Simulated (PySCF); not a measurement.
Correlation energy of Rf⁸⁷⁺ (rutherfordium, charge +87)

[Ne] 3s2 3p5, 2P determinant. Calculation: PySCF 2.14, in an even-tempered Gaussian basis (16 s from 34 bohr⁻², ratio 2.5; 10 p from 44 bohr⁻², ratio 2.5; 4 d from 170 bohr⁻², ratio 2.7; 4 f from 260 bohr⁻², ratio 2.7); the non-relativistic Hamiltonian (point nucleus). Frozen: 1s2; 15 electrons correlated; the 17 highest virtual orbitals of each spin left out.

```tsv
level	correlation energy (mhartree)
CCSD	-628.80
(T)	-0.53
CCSD(T)	-629.33
```

Diagnostics: T1 = 0.00024, D1 = 0.0012, largest double amplitude 0.016.

**Question.** Is a single reference adequate?

**Answer.** Yes, within this model without spin-orbit coupling: T1 lies below 0.03 and no double amplitude reaches 0.07.

At this charge a non-relativistic calculation is a model, useful for the Z dependence of the correlation energy.
